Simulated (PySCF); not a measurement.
Isomers of CH6OSi. All species are isolated molecules in the gas phase. One relaxed conformer stands for each flexible species; it need not be the lowest. Strings in code marks are SMILES.

These are r2SCAN-D4/def2-TZVP (PySCF) values and carry that method's errors. All candidates: neutral, multiplicity 1. Excitations are Tamm–Dancoff values on a coarser integration grid. The basis has no diffuse functions, so Rydberg states are missing or too high.

```json
{
  "HOMO–LUMO gap": "6.89 eV",
  "HOMO": "-7.00 eV",
  "S1 excitation (TDA)": "6.88 eV"
}
```

Question: Name which member has these values.
A. `C[SiH2]O` (C–Si–O–H torsion 70°)
B. `CO[SiH3]`
C. `OC[SiH3]` (H–O–C–Si torsion 60°)

Answer: B, `CO[SiH3]`. The others give `OC[SiH3]` (H–O–C–Si torsion 60°): 6.50 eV, -6.38 eV, 6.55 eV; `C[SiH2]O` (C–Si–O–H torsion 70°): 7.47 eV, -7.28 eV, 7.49 eV
